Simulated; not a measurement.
Reaction (formal exchange of groups at the Si–N bond): `N[SiH]1C=N1` + `C=N` → `N=C[SiH]1C=N1` + NH₃

Program: an electronic-structure code. Geometries: PBE0-D4/def2-TZVP. ΔE: electronic, gas phase. CCSD(T)/CBS is the MP2 limit (def2-TZVPP, def2-QZVPP) plus CCSD(T) − MP2 in def2-TZVPP, frozen cores. This one scheme is used for every species. Functionals use def2-TZVPP. HSE06 is defined as in plane-wave codes. One conformer a species, not always the lowest.

`N[SiH]1C=N1`:

Cartesian coordinates in Å:
```
N -0.632 0.638 1.176
Si -0.258 0.174 -0.409
C 1.209 -0.683 -0.875
N 0.196 -1.482 -0.843
H -0.170 0.257 1.984
H -1.502 1.090 1.400
H -1.093 0.951 -1.342
H 2.249 -0.945 -1.091
```

`C=N`:

```xyz
5

C     0.264    0.237   -0.163
N    -0.332   -0.869   -0.053
H     0.058    1.124    0.448
H     1.047    0.340   -0.916
H    -1.037   -0.832    0.684
```

`N=C[SiH]1C=N1`:

```xyz
9

N    -0.597    0.992   -1.918
C    -0.686    0.174   -0.951
Si    0.531    0.336    0.451
C     0.842   -1.028    1.558
N    -0.007   -0.233    2.073
H    -1.306    0.817   -2.633
H    -1.442   -0.624   -0.904
H     1.406    1.518    0.362
H     1.260   -1.951    1.963
```

NH₃:

```xyz
4

N    -0.068   -0.273    0.015
H     0.152    0.109    0.926
H     0.740   -0.120   -0.575
H    -0.824    0.284   -0.366
```

Task: Is it downhill or uphill in electronic energy at CCSD(T)/CBS, and by how much? (Best estimate.)

Result: the program gave: Uphill: ΔE = +62.7 kJ/mol.

Task: What do these levels give: LDA (SPW92), revPBE-D4, r2SCANh-D4, HSE06-D4, BHLYP-D4, PBE-QIDH, RPA@PBE/def2-TZVPP, MP2/def2-SVP, HF/def2-TZVPP, MP2/def2-TZVPP, HF/def2-QZVPP, MP2/def2-QZVPP? (Estimate.)

Result: The calculation gave: LDA (SPW92) 51.3, revPBE-D4 45.5, r2SCANh-D4 58.9, HSE06-D4 56.2, BHLYP-D4 70.1, PBE-QIDH 64.6, RPA@PBE/def2-TZVPP 60.3, MP2/def2-SVP 58.1, HF/def2-TZVPP 83.5, MP2/def2-TZVPP 64.2, HF/def2-QZVPP 84.4, MP2/def2-QZVPP 65.1 kJ/mol.

Largest T1 diagnostic among the species: 0.016.

From r2SCAN to r2SCAN0 (25 % exact exchange), in def2-TZVPP and without D4, ΔE moves by +7.6 kJ/mol. At CCSD(T), def2-SVP lies −8.3 kJ/mol from the extrapolated value and def2-TZVPP −1.2 kJ/mol.

Wall-clock times of runs on species here (4 to 9 atoms): CCSD(T)/def2-SVP single point (4 runs), 0.51 to 4.8 s each; PBE0-D4/def2-TZVPP single point (4 runs), 0.46 to 3.7 s each; BHLYP-D4/def2-TZVPP single point (4 runs), 0.97 to 3.9 s each; CCSD(T)/def2-QZVPP single point (2 runs), 10 to 21 s each; MP2/def2-QZVPP single point (2 runs), 18 to 29 s each; PBE0-D4/def2-TZVP vibrational analysis (4 runs), 7.5 s to 2.8 min each. They ran on 2 threads of AMD EPYC 7R13 or Arm Neoverse V1 (where recorded). Some hosts were shared with other jobs. The program was a development build.
